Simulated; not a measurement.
Reaction (redistribution): `B[SiH2]O[SiH2]F` + `B/C(O)=C(/O)[SiH3]` → `O[SiH2]O[SiH2]F` + `B/C(O)=C(/B)[SiH3]`

Gas-phase electronic energies from the program, PBE0-D4/def2-TZVP geometries. CCSD(T)/CBS is the MP2 limit (def2-TZVPP, def2-QZVPP) plus CCSD(T) − MP2 in def2-TZVPP, frozen cores. Double bonds are as drawn, so ΔE can hold a change between cis and trans. Functionals use def2-TZVPP. B3LYP here is the variant with VWN-RPA as its local correlation; programs differ in this. One conformer a species, not always the lowest.

Is it downhill or uphill in electronic energy at CCSD(T)/CBS, and by how much? (Best estimate.)

The program gave: Downhill: ΔE = -207.1 kJ/mol.

What do these levels give: PBE-D4, ωB97X-V, ωB97M-V, B2PLYP, B3LYP, HF/def2-TZVPP, SCS-MP2/def2-TZVPP, HF/def2-QZVPP, MP2/def2-QZVPP, SCS-MP2/def2-QZVPP, MP2/CBS(def2), CCSD/CBS(def2)? (Estimate.)

The calculation gave: PBE-D4 -180.5, ωB97X-V -196.1, ωB97M-V -204.9, B2PLYP -207.6, B3LYP -200.2, HF/def2-TZVPP -219.0, SCS-MP2/def2-TZVPP -215.9, HF/def2-QZVPP -220.1, MP2/def2-QZVPP -220.5, SCS-MP2/def2-QZVPP -217.2, MP2/CBS(def2) -220.6, CCSD/CBS(def2) -209.8 kJ/mol.

Largest T1 diagnostic among the species: 0.015.

From PBE to PBE0 (25 % exact exchange), in def2-TZVPP and without D4, ΔE moves by −9.5 kJ/mol.

Wall times of runs on species here (10 to 14 atoms): PBE-D4/def2-TZVPP single point (4 runs), 2.3 to 3.6 s each; B97M-V/def2-TZVPP single point, 8 s; MP2/def2-QZVPP single point (4 runs), 19 to 41 s each; CCSD(T)/def2-TZVPP single point (4 runs), 2.5 to 16 min each. They ran on 4 threads of various Arm Neoverse and Intel Xeon processors. The hosts were shared, so the times are rough. The program was a development build.
